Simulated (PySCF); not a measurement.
A series of related molecules.

All values: CAM-B3LYP/def2-SVPD (PySCF) at GFN2-xTB geometries, gas phase, one conformer each. Core orbitals are frozen in the response; Δα² is half the sum of the squared differences of the principal polarisabilities.

(1) Rank by mean static polarisability, highest first.
A. `C[C@H]([Si@H](C=O)F)F`
B. `C[C@@H](F)[Si@@H](C=O)O[SiH3]`
C. `C[C@@H](F)[SiH2]C=O`
D. `C[C@H]([Si@H](CF)C=O)F`
E. `CO[Si@@H](C=O)[C@@H](C)F`

(2) Rank by polarisability anisotropy Δα, lowest first.
A. `[CH3:1][C@@H:2]([F:3])[Si@@H:4]([CH:5]=[O:6])[CH2:7][F:8]` with C1–C2–Si4–C5 -61°, C2–Si4–C5–O6 113°, C2–Si4–C7–F8 51°
B. `[CH3:1][C@@H:2]([F:3])[Si@@H:4]([CH:5]=[O:6])[O:7][SiH3:8]` with C1–C2–Si4–C5 -57°, C2–Si4–C5–O6 121°, C2–Si4–O7–Si8 -127°
C. `[CH3:1][C@@H:2]([F:3])[Si@@H:4]([F:5])[CH:6]=[O:7]` with C1–C2–Si4–F5 -42°, C2–Si4–C6–O7 49°
D. `[CH3:1][C@@H:2]([F:3])[SiH2:4][CH:5]=[O:6]` with C1–C2–Si4–C5 63°, C2–Si4–C5–O6 -6°

Results:

(1) B (13.46 Å³), E (11.87 Å³), D (11.58 Å³), C (9.90 Å³), A (9.53 Å³).

(2) A (1.14 Å³), C (1.50 Å³), B (2.03 Å³), D (2.37 Å³).

All values together:

| SMILES | change | formula | μ (D) | HOMO (eV) | LUMO (eV) | α (Å³) | Δα (Å³) | electrons | α per electron (Å³) |
| --- | --- | --- | --- | --- | --- | --- | --- | --- | --- |
| C[C@@H](F)[SiH2]C=O | parent | C3H7FOSi | 1.56 | -8.71 | -0.61 | 9.90 | 2.37 | 56 | 0.177 |
| CO[Si@@H](C=O)[C@@H](C)F | H on Si replaced by OCH3 | C4H9FO2Si | 2.19 | -8.53 | -0.55 | 11.87 | 1.92 | 72 | 0.165 |
| C[C@@H](F)[Si@@H](C=O)O[SiH3] | H on Si replaced by OSiH3 | C3H9FO2Si2 | 1.16 | -8.63 | -0.66 | 13.46 | 2.03 | 80 | 0.168 |
| C[C@@H](F)[Si@@H](F)C=O | H on Si replaced by F | C3H6F2OSi | 0.69 | -8.92 | -1.01 | 9.53 | 1.50 | 64 | 0.149 |
| C[C@@H](F)[Si@@H](C=O)CF | H on Si replaced by CH2F | C4H8F2OSi | 0.70 | -8.72 | -0.73 | 11.58 | 1.14 | 72 | 0.161 |

Conformers: `[CH3:1][C@@H:2]([F:3])[SiH2:4][CH:5]=[O:6]` with C1–C2–Si4–C5 63°, C2–Si4–C5–O6 -6°; `[CH3:1][O:2][Si@@H:3]([CH:4]=[O:5])[C@@H:6]([CH3:7])[F:8]` with C1–O2–Si3–C4 -176°, O2–Si3–C4–O5 179°, O2–Si3–C6–C7 -60°; `[CH3:1][C@@H:2]([F:3])[Si@@H:4]([CH:5]=[O:6])[O:7][SiH3:8]` with C1–C2–Si4–C5 -57°, C2–Si4–C5–O6 121°, C2–Si4–O7–Si8 -127°; `[CH3:1][C@@H:2]([F:3])[Si@@H:4]([F:5])[CH:6]=[O:7]` with C1–C2–Si4–F5 -42°, C2–Si4–C6–O7 49°; `[CH3:1][C@@H:2]([F:3])[Si@@H:4]([CH:5]=[O:6])[CH2:7][F:8]` with C1–C2–Si4–C5 -61°, C2–Si4–C5–O6 113°, C2–Si4–C7–F8 51°.

Problem. Give the shifts from the parent, `C[C@@H](F)[SiH2]C=O`.

Solution. 
| SMILES | change in μ (D) | change in HOMO (eV) | change in LUMO (eV) | change in mean α (Å³) |
| --- | --- | --- | --- | --- |
| CO[Si@@H](C=O)[C@@H](C)F | +0.63 | +0.18 | +0.06 | +1.97 |
| C[C@@H](F)[Si@@H](C=O)O[SiH3] | -0.40 | +0.08 | -0.05 | +3.56 |
| C[C@@H](F)[Si@@H](F)C=O | -0.87 | -0.21 | -0.40 | -0.37 |
| C[C@@H](F)[Si@@H](C=O)CF | -0.86 | -0.01 | -0.12 | +1.68 |

Cost: 5 timed runs behind this (TDDFT CAM-B3LYP/def2-SVPD; inputs of 13 to 17 atoms) took 55 s to 1.9 min of wall time each (median 89 s), on one thread of Arm Neoverse N1 or Arm Neoverse V1. The hosts were shared with other jobs, which can slow a run.
